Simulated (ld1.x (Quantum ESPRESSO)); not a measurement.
# Ranking TM potentials for thorium (Th)

All share these settings but for the change named:

Th, norm-conserving Troullier–Martins (Kleinman–Bylander form), made with ld1.x (Quantum ESPRESSO) 7.5 (LDA (PZ), scalar-relativistic). Core [Xe] 4f14 5d10, reference 5f0 6s2 6p6 6d2 7s2 7p0. Waves: 6s (bound): rc 1.85 bohr; 6p (bound): rc 3.00 bohr; 6d (bound): rc 3.95 bohr; 5f (bound, empty): rc 2.10 bohr. Local part: all-electron potential smoothed inside 2.60 bohr (lloc = -1). Core correction: none.

Occupied shells without a wave of their own: 7s. They enter only through the test configuration that unscreens the potential.

Test errors are all-electron minus pseudo excitation energies from the reference, over 5f0 6s2 6p6 6d2 7s1 7p0; 5f0 6s2 6p6 6d2 7s0 7p0; 5f0 6s2 6p6 6d1 7s0 7p0; 5f0 6s2 6p5 6d2 7s2 7p0; 5f1 6s2 6p6 6d1 7s2 7p0; 5f1 6s2 6p6 6d2 7s0 7p0; 5f0 6s2 6p6 6d2.5 7s1.5 7p0. None of these files shows a bound ghost.

The base gives 1327.8 meV.

Of 7 variants that were run, those that failed, showed a ghost or another fault, or gave nearly equal values are left out.

Q: Rank these variants by their largest absolute test error, smallest first.
A. wave 6s (bound): rc 1.85 bohr becomes 6s (bound): rc 2.54 bohr
B. wave 6s (bound): rc 1.85 bohr becomes 6s (bound): rc 2.80 bohr
C. wave 6s (bound): rc 1.85 bohr becomes 6s (bound): rc 2.26 bohr

A: A (486.3 meV), B (804.4 meV), C (1113.1 meV).

Timing: 4 timed runs behind this took 4.1 to 5.2 s of wall time each, on one thread (processor not recorded).
